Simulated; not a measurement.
Mulliken charges of CH₄OSeSi (`O[SiH]1C[Se]1`) from PBE/def2-TZVPP (PBE0-D4/def2-TZVP geometry).

```tsv
atom	x (Å)	y (Å)	z (Å)	charge (e)
O1	-1.593	0.740	-0.457	-0.338
Si2	-0.001	0.592	-0.124	0.386
C3	0.527	-0.998	0.590	-0.266
Se4	1.322	-0.768	-1.276	-0.169
H5	-1.870	1.386	-1.108	0.191
H6	0.581	1.865	0.349	-0.068
H7	-0.175	-1.825	0.620	0.132
H8	1.300	-1.050	1.349	0.133
```

Task: By hand: the dipole of these point charges (1 e Å = 4.8032 D).

Result: Σ q r = (-0.072, 0.131, 0.191) e Å, of length 0.243 e Å = 1.17 D.

Task: How does the dipole of the full density compare? (An estimate is asked.)

Result: the program gave: (-0.206, 0.293, 0.087) e Å, 1.77 D; the point charges give 0.66 times that, at 39° from its direction.

Point charges leave out the atoms' own dipoles, such as those of lone pairs, and Mulliken's split depends on the basis, so the two needn't agree.

Wall times of runs on this molecule (8 atoms): PBE0-D4/def2-TZVPP single point, 2.5 s; PBE0-D4/def2-TZVP relaxation, 25 s; PBE0-D4/def2-TZVP vibrational analysis, 93 s. They ran on 4 threads of Arm Neoverse V1. The hosts were shared, and the program was a development build.
